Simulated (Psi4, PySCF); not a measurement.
CH7AlO2S, singlet, geometry from GFN2-xTB (such geometries of metal compounds can be far from the true shape), atoms displaced at random by about 0.08 Å a coordinate. Base run: PBE0/6-31G, gradient (PySCF).

The PySCF input:
```python
from pyscf import gto, scf, dft

mol = gto.M(
    atom='''
Al    0.541418    0.665910    0.175430
C     1.630341   -0.197026   -1.443609
H     2.099900   -1.165816   -1.155089
H     2.670331    0.266015   -1.336217
H     1.339410   -0.153254   -2.296803
O     0.844879   -0.055424    1.718745
H     0.983511   -0.318383    2.603731
O    -0.456451    1.900688   -0.263836
H    -0.697990    2.590562   -0.313647
S    -1.484613   -1.209116   -0.160420
H    -0.969604   -1.972496    0.525042
H    -2.043208   -0.493165    0.808146
''',
    basis='6-31g',
    charge=0,
    spin=0,
    verbose=3,
)

mf = dft.RKS(mol)
mf.xc = 'pbe0'
mf.kernel()
g = mf.nuc_grad_method()
grad = g.kernel()
```

Programs used: Psi4, PySCF; a row that names a program was run with it.

The coordinate followed is y of atom 11.

The base run was repeated with changes; each row names its change, and settings that it needs were set with it.

```
change                                                  dE/dx (Eh/bohr)  net force (Eh/bohr)
------------------------------------------------------  ---------------  -------------------
base                                                           0.130079             0.000088
grids.level = 1; grid_response = off                           0.130096             0.000271
conv_tol = 1e-6                                                0.130080             0.000088
conv_tol = 1e-4                                                0.130099             0.000088
grids.level = 0; grid_response = off                           0.130449             0.006579
grids.level = 0; grid_response = on                            0.130962             0.000000
finite difference step (bohr) = 1e-4; conv_tol = 1e-11         0.130079                    -
grid_response = on                                             0.130079             0.000000
conv_tol = 1e-11                                               0.130079             0.000088
code = psi4                                                    0.130081             0.000223
finite difference step (bohr) = 0.05; conv_tol = 1e-11         0.130146                    -
density fitting = on; auxbasis_response = off                  0.130117             0.001199
```

The net force is zero for an exact gradient.
